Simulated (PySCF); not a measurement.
Identify the unknown among the candidates.

All candidates are C6H9NS.

- Polarisability: 93.2 au [wB97X-D/def2-SVPD]
- UV, first state: lowest singlet excitation: 5.49 eV (226 nm, f = 0.002) [TDDFT wB97X-D/def2-SVPD]
- UV, strongest line: among the 6 lowest singlet transitions: S2 at 5.60 eV (221 nm, f = 0.143) [TDDFT wB97X-D/def2-SVPD]
- Rotational structure: rotational constants A, B, C: 3.310, 1.190, 1.073 GHz [PBE0-D3(BJ)/def2-SVP]
- Dipole: 2.18 D [wB97X-D/def2-SVPD]

Electronic properties: PySCF, gas phase, density fitting. Levels stand in brackets. One conformer (not necessarily the lowest) at the PBE0-D3(BJ)/def2-SVP geometry, without solvent, vibrations or thermal averaging.

Question: Which candidate is it?
A. `CCCc1cncs1`
B. `C#CCN(C)C(C)=S`
C. `N#CC1(S)CCCC1`
D. `C=CC[C@@H](C#N)SC`

Answer: A. It is `CCCc1cncs1`. Numbering: `[CH3:1][CH2:2][CH2:3][c:4]1[cH:5][n:6][cH:7][s:8]1`. Its formula, C6H9NS, gives 3 degrees of unsaturation: 1 ring and 2 π bonds in the structure found (Kekulé form). The optimised geometry has point group C1 and is an asymmetric top.

The others, at the same levels:
- `N#CC1(S)CCCC1` fails: its computed strongest line among the 6 lowest singlet transitions is S5 at 7.67 eV (162 nm, f = 0.077) (against S2 at 5.60 eV), static isotropic polarisability is 91.0 au (against 93.2 au) and rotational constant A is 2.193 GHz (against 3.310 GHz).
- `C=CC[C@@H](C#N)SC` fails: its computed strongest line among the 6 lowest singlet transitions is S5 at 7.24 eV (171 nm, f = 0.343) (against S2 at 5.60 eV), static isotropic polarisability is 97.3 au (against 93.2 au) and rotational constant A is 2.488 GHz (against 3.310 GHz).
- `C#CCN(C)C(C)=S` fails: its computed lowest singlet excitation is 3.49 eV (355 nm, f = 0.000) (against 5.49 eV), strongest line among the 6 lowest singlet transitions is S2 at 5.09 eV (243 nm, f = 0.274) (against S2 at 5.60 eV) and static isotropic polarisability is 104.0 au (against 93.2 au).

Each candidate is one conformer, not necessarily the lowest. Dipoles, sizes and rotational constants follow the conformer. The torsions of the flexible species, by atom-mapped SMILES:
- `[CH3:1][CH2:2][CH2:3][c:4]1[cH:5][n:6][cH:7][s:8]1`: C1–C2–C3–C4 -60°, C2–C3–C4–C5 118°
- `[CH2:1]=[CH:2][CH2:3][C@@H:4]([C:5]#[N:6])[S:7][CH3:8]`: C1–C2–C3–C4 117°, C2–C3–C4–C5 60°, C3–C4–S7–C8 -68°
- `[CH:1]#[C:2][CH2:3][N:4]([CH3:5])[C:6]([CH3:7])=[S:8]`: C2–C3–N4–C5 58°, C3–N4–C6–C7 179°

The conformers of `N#CC1(S)CCCC1` aren't listed.

Wall times with 17 atoms in the input: TDDFT wB97X-D/def2-SVPD (4 runs), 55 s to 2.4 min each; PBE0-D3(BJ)/def2-SVP geometry optimisation (3 runs), 60 s to 4.2 min each. They ran on one thread of AMD EPYC 7R13 (where recorded). This isn't a like-for-like benchmark. Some hosts were shared with other jobs.
